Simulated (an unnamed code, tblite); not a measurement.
Complexes of W with 0 d electrons: vertical triplet (eV) at several levels, gas phase, relaxed structures; the unnamed code, xTB through tblite. Core potentials for W in the def2 sets, no spin–orbit coupling. xTB has no spin-polarisation term. Names give formal oxidation states. A dash marks a value that wasn't run or was left out as unsound. The structures are stationary points that may keep the symmetry of their start. Remarks come from the PBE and PBE0 runs and from stability tests at other levels; not every state was tested. HOMO above LUMO (over both spins in singlets and doublets, within one spin in higher multiplets; at PBE or PBE0), or a gap under 0.15 eV within one spin, warns that the state may not be the lowest or that an electron is smeared out.

```tsv
species	state	geometry	GFN1-xTB	GFN2-xTB	PBE-D4/def2-TZVP	r2SCAN-D4/def2-TZVP	PBE0-D4/def2-TZVP	remarks
WO3	singlet	PBE-D4/def2-TZVP	4.54	2.24	1.89	1.77	1.87	restricted SCF unstable in HF
cis-WO2(acac)2 (C10H14O6W)	singlet	PBE-D4/def2-SVP	3.18	2.27	2.92	2.91	3.02	–
W(NH)2(OH)2 (WN2O2H4)	singlet	PBE-D4/def2-SVP	4.60	3.67	4.48	4.45	4.39	–
WO2(SMe)2 (C2H6O2S2W)	singlet	r2SCAN-D4/def2-SVP	4.09	3.14	3.20	3.22	3.22	–
W(NMe)2F2 (C2H6F2N2W)	singlet	PBE0-D4/def2-SVP	4.24	3.18	4.01	3.95	3.91	–
W(OH)F5 (WOF5H)	singlet	B3LYP-D4/def2-SVP	–	6.47	5.09	5.11	5.16	gap within one spin near zero at PBE or PBE0 (triplet)
```

(1) Estimate the rows for W(SH)F5 (HWSF5) (singlet, PBE-D4/def2-SVP geometry); W(NMe)2(OH)2 (C2H8N2O2W) (singlet, PBE-D4/def2-SVP geometry).

(1) 
```json
{"species": "W(SH)F5 (HWSF5)", "state": "singlet", "geometry": "PBE-D4/def2-SVP", "GFN1-xTB": "4.18", "GFN2-xTB": "4.42", "PBE-D4/def2-TZVP": "2.84", "r2SCAN-D4/def2-TZVP": "2.64", "PBE0-D4/def2-TZVP": "2.35", "remarks": "gap within one spin near zero at PBE or PBE0 (triplet)"}
{"species": "W(NMe)2(OH)2 (C2H8N2O2W)", "state": "singlet", "geometry": "PBE-D4/def2-SVP", "GFN1-xTB": "4.27", "GFN2-xTB": "3.30", "PBE-D4/def2-TZVP": "4.08", "r2SCAN-D4/def2-TZVP": "4.08", "PBE0-D4/def2-TZVP": "4.05", "remarks": "–"}
```

Over the 7 species that have every level, the mean is 4.16 at GFN1-xTB, 3.17 at GFN2-xTB, 3.35 at PBE-D4/def2-TZVP, 3.29 at r2SCAN-D4/def2-TZVP, 3.26 at PBE0-D4/def2-TZVP.

Run times: r2SCAN-D4/def2-SVP relaxation in the unnamed code (13 atoms), 2.9 min on 2 threads. The times give a sense of scale. The hosts were shared with other jobs. The unnamed code was a development build.
